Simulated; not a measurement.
Reactions of `BC=CB`.

Program: an electronic-structure code. Geometries: PBE0-D4/def2-TZVP. ΔE: electronic, gas phase. CCSD(T)/CBS is the MP2 limit (def2-TZVPP, def2-QZVPP) plus CCSD(T) − MP2 in def2-TZVPP, frozen cores. This one scheme is used for every species, atoms too. Double bonds are as drawn, so ΔE can hold a change between cis and trans. DFT in def2-TZVPP. No spin–orbit coupling; open shells (•) take unrestricted orbitals. Spin–orbit coupling would lower the free atoms: a little for B, C. For Ge outer-core shells are correlated without core-valence functions, so the limit isn't a true one: a few kJ/mol of doubt a bond, and 10 to 20 or more in all where bonds break to atoms. Scalar relativity is left out up to krypton. Each species was taken in one conformer, which may not be the lowest.

| reaction | CCSD(T)/CBS(def2) (kJ/mol) |
| --- | --- |
| `B/C=C/B` + `O[SiH2][GeH2][F]` → `BO[SiH2][GeH2][F]` + `BC=C` | -123 |
| `B/C=C/B` → `BC(B)=C` | -3 |
| `B/C=C/B` + H₂ → `BC=C` + BH₃ | ? |
| `B/C=C/B` → `BBC=C` | 21 |
| `B/C=C/B` → 2 B• + 2 C• + 6 H• | ? |
| `B/C=C/B` + `CC` → `B/C=C/CC` + BH₃ | 39 |
| `B/C=C/B` + `O[SiH3]` → `B/C=C/O[SiH3]` + BH₃ | 60 |
| `B/C=C/B` + `[OH][Al]([OH])[F]` → `B[O][Al]([OH])[F]` + `BC=C` | ? |
| `B/C=C/B` + `C[NH][ZnH]` → `B[N](C)[ZnH]` + `BC=C` | -153 |

Task: Fill in the missing values. (Best estimate.)

Result: Computed: `B/C=C/B` + H₂ → `BC=C` + BH₃: -2.0 kJ/mol; `B/C=C/B` → 2 B• + 2 C• + 6 H•: +3794.3 kJ/mol; `B/C=C/B` + `[OH][Al]([OH])[F]` → `B[O][Al]([OH])[F]` + `BC=C`: -126.5 kJ/mol.

Largest T1 diagnostic: 0.016, for `B[N](C)[ZnH]`.

Wall times of runs on species here (2 to 14 atoms): PBE0-D4/def2-TZVPP single point (16 runs), 0.05 to 4.6 s each on 2 to 4 threads; PBE0-D4/def2-TZVP vibrational analysis (11 runs), 0.15 s to 2.1 min each on 2 threads. They ran on various AMD EPYC, Arm Neoverse and Intel Xeon processors (where recorded). Some hosts were shared with other jobs. The program was a development build.
